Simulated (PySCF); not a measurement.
Someone meant to run PySCF with MP2/STO-3G on neopentane (C₅H₁₂), singlet, geometry from GFN2-xTB.

PySCF was given this input:
```python
from pyscf import gto, scf, mp

mol = gto.Mole()
mol.atom = '''
C    -0.34215524   -0.44093178    1.42464201
C     0.00000000   -0.00000000    0.00000000
C     0.14029710    1.52302017   -0.04268716
C    -1.11651382   -0.43618167   -0.95091448
C     1.31837196   -0.64590671   -0.43104038
H    -1.27791688    0.00855262    1.74994028
Hh    -0.44624317   -1.52262297    1.47577845
H     0.44101505   -0.13950486    2.11695060
H     0.38391316    1.85675159   -1.04905668
H    -0.78835260    2.00145569    0.26098084
H     0.93057933    1.85339821    0.62799115
H    -2.06369048    0.01337275   -0.66063489
H    -1.23201677   -1.51780284   -0.93479673
H    -0.89142473   -0.13133135   -1.97067241
H     1.23876228   -1.73061949   -0.40725903
H     2.12602050   -0.34750138    0.23391312
H     1.57935432   -0.34414799   -1.44313471
'''
mol.basis = 'sto-3g'
mol.verbose = 4
mol.build()

mf = scf.RHF(mol)
mf.kernel()

pt = mp.MP2(mf)
pt.kernel()
print('E(MP2) = %.10f' % pt.e_tot)
mf.analyze()
```

It wrote (shortened):

```
Traceback (most recent call last):
  File "input.py", line 25, in <module>
  File "site-packages/pyscf/gto/mole.py", line 2558, in build
  File "site-packages/pyscf/gto/mole.py", line 394, in format_atom
  File "site-packages/pyscf/gto/mole.py", line 394, in <listcomp>
  File "site-packages/pyscf/gto/mole.py", line 373, in str2atm
  File "site-packages/pyscf/data/elements.py", line 1218, in _atom_symbol
RuntimeError: Unsupported atom symbol HH
```

**Question.** Find the mistake and give the fix.

**Answer.** The element symbol of atom 7 was typed as Hh. The program stops before any SCF cycle: `RuntimeError: Unsupported atom symbol HH`. Mend: type H.
```diff
-Hh    -0.44624317   -1.52262297    1.47577845
+    H    -0.44624317   -1.52262297    1.47577845
```
The mended run converges to -194.30807 Eh.
